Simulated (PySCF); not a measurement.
C₇H₁₀O₂S.
SMILES with atom numbers: `[CH3:1][CH2:2][CH2:3][C:4]1=[CH:5][CH:6]=[CH:7][S:8]1(=[O:9])=[O:10]` (hydrogens: H11, H12, H13 on C1; H14, H15 on C2; H16, H17 on C3; H18 on C5; H19 on C6; H20 on C7)

The same species was optimised twice, with GFN2-xTB and with PBE0-D3(BJ)/def2-SVP (PySCF), and the same property calculations (PySCF, gas phase) were run on both structures.

```
     coordinate  GFN2-xTB  PBE0-D3(BJ)/def2-SVP  change
      S8=O9 (Å)     1.438                 1.462  +0.024
      C7–S8 (Å)     1.801                 1.779  -0.022
     S8=O10 (Å)     1.438                 1.459  +0.021
      C5–C6 (Å)     1.460                 1.476  +0.016
      C4–S8 (Å)     1.816                 1.801  -0.015
      C6=C7 (Å)     1.325                 1.338  +0.013
      C4=C5 (Å)     1.329                 1.341  +0.012
      C3–C4 (Å)     1.476                 1.485  +0.009
      C1–C2 (Å)     1.523                 1.518  -0.005
      C2–C3 (Å)     1.535                 1.532  -0.003
   C2–C3–C4 (°)     111.2                 114.5    +3.3
  O9–S8–O10 (°)     117.3                 119.7    +2.4
   C1–C2–C3 (°)     111.6                 113.8    +2.2
   C4–S8–O9 (°)     112.4                 110.9    -1.5
   C3–C4–S8 (°)     120.1                 118.8    -1.3
   C4–C5–C6 (°)     116.0                 114.8    -1.2
  C4–S8–O10 (°)     109.9                 108.8    -1.1
   C6–C7–S8 (°)     108.0                 109.0    +1.0
C1–C2–C3–C4 (°)       -62                   -57      +5
C2–C3–C4–C5 (°)       123                   128      +5
```

Rotational constants: A = 1790, B = 1030, C = 866.9 MHz (GFN2-xTB) against A = 1795, B = 1020, C = 870.1 MHz (PBE0-D3(BJ)/def2-SVP). Point groups within 0.08 Å: C1 and C1.

On the GFN2-xTB structure: HOMO (eV) -7.42 [PBE0/pcSseg-1]; LUMO (eV) -2.25 [PBE0/pcSseg-1]; dipole (D) 4.47 [PBE0/pcSseg-1]; GIAO shielding of C1 (ppm) 171.4 [PBE0/pcSseg-1]; GIAO shielding of C2 (ppm) 165.5 [PBE0/pcSseg-1]; GIAO shielding of C3 (ppm) 153.8 [PBE0/pcSseg-1]; GIAO shielding of C4 (ppm) 28.7 [PBE0/pcSseg-1]; GIAO shielding of C5 (ppm) 59.9 [PBE0/pcSseg-1]; GIAO shielding of C6 (ppm) 52.4 [PBE0/pcSseg-1]; GIAO shielding of C7 (ppm) 44.8 [PBE0/pcSseg-1]; GIAO shielding of S8 (ppm) 163.8 [PBE0/pcSseg-1].

Task: What do these properties become on the PBE0-D3(BJ)/def2-SVP structure?

Result: 
```tsv
property	level	on GFN2-xTB	on PBE0-D3(BJ)/def2-SVP	change
HOMO (eV)	PBE0/pcSseg-1	-7.42	-7.41	+0.01
LUMO (eV)	PBE0/pcSseg-1	-2.25	-2.33	-0.08
dipole (D)	PBE0/pcSseg-1	4.47	4.42	-0.05
energy, GFN2-xTB geometry as zero (kcal/mol)	PBE0/pcSseg-1	0.0	-2.4	-2.4
GIAO shielding of C1 (ppm)	PBE0/pcSseg-1	171.4	170.1	-1.3
GIAO shielding of C2 (ppm)	PBE0/pcSseg-1	165.5	163.6	-1.9
GIAO shielding of C3 (ppm)	PBE0/pcSseg-1	153.8	152.9	-0.9
GIAO shielding of C4 (ppm)	PBE0/pcSseg-1	28.7	25.3	-3.4
GIAO shielding of C5 (ppm)	PBE0/pcSseg-1	59.9	58.3	-1.6
GIAO shielding of C6 (ppm)	PBE0/pcSseg-1	52.4	49.8	-2.6
GIAO shielding of C7 (ppm)	PBE0/pcSseg-1	44.8	43.7	-1.1
GIAO shielding of S8 (ppm)	PBE0/pcSseg-1	163.8	157.4	-6.4
```

The heavy atoms differ by 0.098 Å rms after alignment. Among bonds between heavy atoms S8=O9 changes most (+0.024 Å). Changes are differences of the printed values. Neither structure is proved a minimum here.

Conformer computed: `[CH3:1][CH2:2][CH2:3][C:4]1=[CH:5][CH:6]=[CH:7][S:8]1(=[O:9])=[O:10]`: C1–C2–C3–C4 -57°, C2–C3–C4–C5 128°.

Wall-clock times with 20 atoms in the input: PBE0/pcSseg-1 NMR shielding (2 runs), 45 to 78 s each; PBE0-D3(BJ)/def2-SVP geometry optimisation, 2.5 min. They ran on one thread (processor not recorded). The times give a sense of scale, and aren't a controlled comparison.
